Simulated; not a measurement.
Basis sets compared for AlMe2(k2-BH4) (C₂H₁₀AlB). Total charge 0; singlet. Geometry B3LYP-D4/def2-SVP. The program on 2 threads of Arm Neoverse V1 on a shared host; times are rough, and most runs start from earlier orbitals.

```xyz
14

Al    0.023   -0.053    0.175
B    -0.246    0.578   -1.914
C    -1.474   -0.996    0.998
C     1.732    0.391    1.005
H    -1.177   -2.008    1.324
H    -2.330   -1.103    0.312
H    -1.831   -0.469    1.900
H     2.412    0.910    0.310
H     2.249   -0.516    1.366
H     1.590    1.042    1.885
H    -1.281    0.338   -2.489
H     0.640    1.165   -2.487
H     0.237   -0.543   -1.515
H    -0.542    1.264   -0.869
```

Binding counts from free atoms (Al doublet, B doublet, C triplet, H doublet) in the same basis, without a counterpoise term.

```tsv
level	functions	energy (Eh)	HOMO (eV)	LUMO (eV)	binding per atom (eV)	wall time
PBE-D4/def2-SVP	110	-349.0577	-6.73	-1.17	3.59	1.6 s
PBE0-D4/def2-SVP	110	-349.1177	-8.05	-0.36	3.58	1.6 s
```

(1) Estimate the rows for PBE-D4/def2-TZVP (with forces), PBE0-D4/def2-TZVP.

Answers

(1) 
| level | functions | energy (Eh) | HOMO (eV) | LUMO (eV) | binding per atom (eV) | wall time |
| --- | --- | --- | --- | --- | --- | --- |
| PBE-D4/def2-TZVP (with forces) | 190 | -349.2655 | -6.79 | -1.23 | 3.58 | 3.3 s |
| PBE0-D4/def2-TZVP | 190 | -349.3185 | -8.07 | -0.40 | 3.56 | 3.5 s |
